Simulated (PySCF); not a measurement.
These compounds are isomers of formula C₈H₈O.

A. `Cc1cccc(=O)cc1`
B. `C=C1C=C/C1=C\C(C)=O`
C. SMILES [C@@H](C#CC#C)(C)C(C)=O

Spectrum 1. $^{1}$H NMR (500 MHz, computed): δ 7.14 (m, 1H), 7.11 (m, 1H), 7.09 (m, 1H), 7.07 (m, 1H), 6.94 (m, 1H), 2.37 (s, 3H). $^{13}$C{$^{1}$H} NMR (computed): δ 188.1 (C), 152.8 (CH), 152.5 (C), 151.8 (CH), 142.3 (CH), 140.3 (CH), 139.0 (CH), 30.3 (CH3).

Spectrum 2. $^{1}$H NMR (500 MHz, computed): δ 3.23 (q, 1H), 2.52 (s, 3H), 1.38 (s, 1H), 1.34 (d, 3H). $^{13}$C{$^{1}$H} NMR (computed): δ 207.5 (C), 81.4 (C), 77.5 (C), 74.3 (CH), 73.5 (C), 41.0 (CH), 30.8 (CH3), 17.8 (CH3).

Spectrum 3. $^{1}$H NMR (500 MHz, computed): δ 8.20 (d, 1H), 7.60 (d, 1H), 5.90 (s, 1H), 5.06 (m, 1H), 5.00 (m, 1H), 2.28 (s, 3H). $^{13}$C{$^{1}$H} NMR (computed): δ 200.2 (C), 165.3 (CH), 163.5 (C), 159.6 (CH), 155.9 (C), 110.4 (CH), 101.1 (CH2), 34.9 (CH3).

- coordinates at the GFN2-xTB level
- shieldings: GIAO PBE0/pcSseg-1
- run in PySCF 2.14
- gas phase, single conformer, relativity neglected, one averaged value for each set of equivalent atoms

δ = σ(ref) − σ, references computed at the same level: $^{1}$H (σ = 31.72 ppm), $^{13}$C (σ = 186.93 ppm) against TMS. Where no couplings were computed, multiplicities follow the n + 1 count of equivalent neighbours, and m marks all less simple cases (inequivalent or close neighbours, rings, F or P nearby). Shifts are as computed. Against solution values, carbons near 30 ppm lie about +3 ppm off and those near 130 ppm about +5 ppm. Of 1211 compounds with measured shifts, 218 miss one by over three times the rms of a fit or turn the order of signals round; such compounds aren't used in these exercises.

Q: Match each spectrum to its structure.

A: 1–A, 2–C, 3–B.

- Spectrum 1 (A): 8 $^{13}$C signals; δC 30.3 is a methyl carbon on an unsaturated ring; δC 188.1 is a ring carbonyl carbon.
- Spectrum 2 (C): 8 $^{13}$C signals; δC 207.5 is a ketone carbonyl carbon; δC 81.4 is an alkyne carbon.
- Spectrum 3 (B): 8 $^{13}$C signals; δC 200.2 is a ketone carbonyl carbon; δC 163.5 is a β carbon of a C=C–C=O unit.

Run times: 3 timed runs behind this (PBE0/pcSseg-1 NMR shielding; inputs of 17 atoms) took 20 to 46 s of wall time each, on one thread of Intel Xeon 6975P-C (where recorded). Some hosts were shared with other jobs.
